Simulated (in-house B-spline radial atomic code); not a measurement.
## Ionising Cf6+ with different functionals

Computed with an all-electron radial atomic-structure program (B-spline basis): four-component Dirac-Coulomb Hamiltonian, Fermi nucleus of rms radius 5.84348 fm, spin-restricted, spherical fractional occupations for the functionals. The ionisation energy is the difference of two self-consistent energies, [Rn] 5f6 → [Rn] 5f5, without Breit or QED terms; ε is the level of the shell that loses the electron (mean over j). The electron is taken from both j subshells in proportion to 2j + 1, so the result is a j average, not the step between ground levels.

Hybrids are left out here: with spherical fractional occupations of an open shell their exact exchange keeps a self-interaction that integer-occupation calculations don't have.

```json
{"method": "LDA VWN5", "rung": "LDA", "ΔSCF (eV)": "94.15", "-ε(5f) (eV)": "84.52"}
{"method": "relativistic LDA", "rung": "LDA", "ΔSCF (eV)": "94.39", "-ε(5f) (eV)": "84.75"}
{"method": "LDA PW92", "rung": "LDA", "ΔSCF (eV)": "94.14", "-ε(5f) (eV)": "84.51"}
{"method": "LDA exchange-only", "rung": "LDA", "ΔSCF (eV)": "92.18", "-ε(5f) (eV)": "82.58"}
{"method": "PBE", "rung": "GGA", "ΔSCF (eV)": "?", "-ε(5f) (eV)": "?"}
{"method": "PBEsol", "rung": "GGA", "ΔSCF (eV)": "93.93", "-ε(5f) (eV)": "84.30"}
{"method": "BLYP", "rung": "GGA", "ΔSCF (eV)": "93.58", "-ε(5f) (eV)": "83.96"}
{"method": "RPBE", "rung": "GGA", "ΔSCF (eV)": "93.85", "-ε(5f) (eV)": "84.22"}
{"method": "PW91", "rung": "GGA", "ΔSCF (eV)": "?", "-ε(5f) (eV)": "?"}
{"method": "BP86", "rung": "GGA", "ΔSCF (eV)": "93.97", "-ε(5f) (eV)": "84.35"}
{"method": "AM05", "rung": "GGA", "ΔSCF (eV)": "93.98", "-ε(5f) (eV)": "84.34"}
{"method": "OLYP", "rung": "GGA", "ΔSCF (eV)": "94.50", "-ε(5f) (eV)": "84.83"}
```

**Question.** What does PW91 give?

**Answer.** ΔSCF 93.96 eV, and -ε(5f) = 84.33 eV.

**Question.** What does PBE give?

**Answer.** ΔSCF 93.89 eV, and -ε(5f) = 84.26 eV.

**Question.** How do they compare with the NIST value?

**Answer.** NIST lists 91 eV ± 2 (tabulated theory, ground level to ground level). Errors run from +1.18 to +3.50 eV; all lie within about twice that uncertainty, so the table can't rank the methods.

Cost: 12 timed runs behind this took 3.8 to 4.4 s of wall time each (median 3.9 s), on one thread (processor not recorded).
